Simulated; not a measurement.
`[F][AlH][SeH]` + `C#C[SiH2]CC` → `CC[SiH2][SeH]` + `C#[C][AlH][F]`  (redistribution)

Computed with an electronic-structure code on PBE0-D4/def2-TZVP structures; ΔE is electronic, products minus reactants. CCSD(T)/CBS is the MP2 limit (def2-TZVPP, def2-QZVPP) plus CCSD(T) − MP2 in def2-TZVPP, frozen cores. DFT in def2-TZVPP. For Se outer-core shells are correlated without core-valence functions, which leaves a few kJ/mol of doubt a bond. Scalar relativity is left out up to krypton. One conformer a species, not always the lowest.

```json
{"level": "PBE-D4", "ΔE (kcal/mol)": "8.2", "difference from CCSD(T)/CBS": "0.2"}
{"level": "ωB97M-V", "ΔE (kcal/mol)": "7.9", "difference from CCSD(T)/CBS": "-0.1"}
{"level": "r2SCAN", "ΔE (kcal/mol)": "8.5", "difference from CCSD(T)/CBS": "0.5"}
{"level": "PBE0", "ΔE (kcal/mol)": "8.5", "difference from CCSD(T)/CBS": "0.5"}
{"level": "HF/def2-TZVPP", "ΔE (kcal/mol)": "8.6", "difference from CCSD(T)/CBS": "0.6"}
{"level": "MP2/def2-TZVPP", "ΔE (kcal/mol)": "8.0", "difference from CCSD(T)/CBS": "0.0"}
{"level": "CCSD(T)/def2-TZVPP", "ΔE (kcal/mol)": "8.0", "difference from CCSD(T)/CBS": "0.0"}
{"level": "HF/def2-QZVPP", "ΔE (kcal/mol)": "8.6", "difference from CCSD(T)/CBS": "0.6"}
{"level": "MP2/def2-QZVPP", "ΔE (kcal/mol)": "8.0", "difference from CCSD(T)/CBS": "0.0"}
{"level": "MP2/CBS(def2)", "ΔE (kcal/mol)": "8.0", "difference from CCSD(T)/CBS": "0.0"}
{"level": "CCSD(T)/CBS", "ΔE (kcal/mol)": "8.0", "difference from CCSD(T)/CBS": "0"}
```

Largest T1 diagnostic among the species: 0.013.

CCSD(T)/CBS has its own doubt, a few kJ/mol and more with outer-core shells, so smaller differences from it don't rank the levels.

Wall times of runs on species here (5 to 13 atoms): PBE-D4/def2-TZVPP single point (4 runs), 1.8 to 2.7 s each on 2 to 4 threads; B97M-V/def2-TZVPP single point (2 runs), 5.5 to 6.5 s each on 2 threads; PBE0-D4/def2-TZVP relaxation (4 runs), 12 to 25 s each on 2 to 4 threads; CCSD(T)/def2-TZVPP single point (4 runs), 4.8 s to 3.2 min each on 2 to 4 threads, plus one NVIDIA H100 GPU for one of the runs. They ran on AMD EPYC 7R13 or Arm Neoverse V2 (where recorded). Some hosts and some GPUs were shared with other jobs. The program was a development build.
